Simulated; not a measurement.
Results of a calculation; reference values are marked as such.
Cl+, 16 electrons, occupied as [Ne] 3s1.75 3p4.25 (fractional occupations, a model configuration). Level of theory: non-relativistic Kohn-Sham, XLYP, spin-unpolarised, spherical densities, point nucleus (a radial shooting solver on a logarithmic mesh with Libxc functionals).

Local quantities along the radius. ELF = 1/(1 + alpha^2) is the electron localisation function; alpha = (tau - tau_W)/tau_unif compares the Pauli kinetic energy density with that of the uniform gas.

```
   r/bohr * ELF (the largest magnitude, 1, reaches the edge; | marks zero)
 0.004779 |                                                      *
 0.006075 |                                                      *
 0.007785 |                                                      *
 0.009897 |                                                      *
  0.01258 |                                                      *
  0.01599 |                                                      *
  0.02033 |                                                      *
  0.02585 |                                                      *
  0.03286 |                                                      *
  0.04177 |                                                      *
  0.05353 |                                                     *
  0.06805 |                                                    *
  0.08651 |                                             *
     0.11 |                           *
   0.1398 |             *
   0.1777 |              *
   0.2259 |                             *
   0.2872 |                                          *
   0.3681 |                                              *
   0.4679 |                                            *
   0.5948 |                            *
   0.7562 |     *
   0.9613 |          *
    1.222 |                                      *
    1.553 |                                              *
    1.975 |                                           *
    2.531 |                                *
    3.217 |             *
     4.09 | *
    5.199 *
```

On this mesh the ELF has minima near r = 0.16, 0.85 bohr, which separate the shells, and maxima near 0.37 (0.86), 1.6 (0.85).

Self-consistent cycle (total energy in hartree, residual of the potential): 1: -459.299352, 2e+00; 2: -459.557617, 1e+00; 3: -459.672436, 2e-01; 4: -459.673558, 4e-02; 5: -459.673758, 2e-03; 6: -459.673759, 1e-04; 7: -459.673759, 4e-05; 8: -459.673759, 9e-06; 9: -459.673759, 2e-07; 10: -459.673759, 1e-07; 11: -459.673759, 6e-08; 12: -459.673759, 1e-09.

The calculation behind this took 0.07 s (wall time) on one thread (processor not recorded).
